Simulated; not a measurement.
Consider the substitution at a C–O bond: `BOCCS` + `C#CO` → `C#COCCS` + `BO`.

Calculated with an electronic-structure code (gas phase, PBE0-D4/def2-TZVP geometries, no zero-point term in ΔE). CCSD(T)/CBS adds triple-zeta CCSD(T) − MP2 to the extrapolated MP2 energy (def2 sets, frozen cores). This one scheme is used for every species. DFT in def2-TZVPP. B3LYP here is the variant with VWN-RPA as its local correlation; programs differ in this. Each species was taken in one conformer, which may not be the lowest.

Question: Is it downhill or uphill in electronic energy at CCSD(T)/CBS, and by how much? (Best estimate.)

Answer: Computed: Downhill: ΔE = -2.2 kcal/mol.

Question: What do these levels give: r2SCAN-D4, B3LYP-D4, PBE, CCSD(T)/def2-TZVPP, HF/CBS(def2), MP2/CBS(def2)? (Best estimate.)

Answer: the program gave: r2SCAN-D4 -2.3, B3LYP-D4 -2.2, PBE -1.7, CCSD(T)/def2-TZVPP -2.3, HF/CBS(def2) -1.8, MP2/CBS(def2) -2.9 kcal/mol.

Largest T1 diagnostic among the species: 0.014.

Wall times of runs on species here (5 to 12 atoms): PBE0-D4/def2-TZVPP single point (4 runs), 0.45 to 3.9 s each; CCSD(T)/def2-TZVPP single point (4 runs), 2.5 s to 5.3 min each. They ran on 2 to 4 threads of Arm Neoverse V2 (where recorded). Some hosts were shared, and the program was a development build.
